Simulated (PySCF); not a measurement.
Dipole moment (D) of eight silicon and germanium compounds: PBE beside HF, computed with PySCF for isolated molecules in the bases named; differences from unrounded values. The eight are the first of their class met in an unordered collection, after screening for sound electronic states; none was chosen by its value, except that the dipole had to exceed 0.05 D. Each molecule has one DFT geometry for both levels.

```csv
molecule,basis,HF
"C₃H₇NSi, SMILES NC=C=C[SiH3]",def2-TZVP,2.09
"CH₈FNSi₂, SMILES [SiH2](N)C[SiH2]F",def2-TZVP,2.81
"CH7ClN2Si, SMILES NC[Si@@H](N)Cl",def2-TZVP,2.10
"C2H5NO2Si, SMILES C1=NCO[Si@@H]1O",def2-TZVP,1.00
"trisilylphosphine (H₉PSi₃), SMILES [SiH3]P([SiH3])[SiH3]",def2-TZVP,0.61
"Ge(H)(OH)(NH2)2 (GeH6N2O), SMILES [NH2][GeH]([NH2])[OH]",def2-TZVP,1.87
"Si(All)(F)(H)2 (C3H7FSi), SMILES C([SiH2]F)C=C",def2-TZVP,1.64
"Ge(H)(OH)2(NH2) (GeH₅NO₂), SMILES [NH2][GeH]([OH])[OH]",def2-TZVP,1.78
```

Task: Estimate the PBE values and say how PBE differs from HF over the set. (Estimate from the structure and the level; the computed values follow.)

Result: 
```tsv
molecule	PBE	difference
C₃H₇NSi, SMILES NC=C=C[SiH3]	2.17	0.08
CH₈FNSi₂, SMILES [SiH2](N)C[SiH2]F	2.70	-0.10
CH7ClN2Si, SMILES NC[Si@@H](N)Cl	2.08	-0.01
C2H5NO2Si, SMILES C1=NCO[Si@@H]1O	0.92	-0.08
trisilylphosphine (H₉PSi₃), SMILES [SiH3]P([SiH3])[SiH3]	0.42	-0.20
Ge(H)(OH)(NH2)2 (GeH6N2O), SMILES [NH2][GeH]([NH2])[OH]	1.45	-0.42
Si(All)(F)(H)2 (C3H7FSi), SMILES C([SiH2]F)C=C	1.42	-0.22
Ge(H)(OH)2(NH2) (GeH₅NO₂), SMILES [NH2][GeH]([OH])[OH]	1.66	-0.12
```
PBE lies below HF in 7 and above it in 1 of the eight; the mean signed difference is -0.13 and the largest -0.42 D.
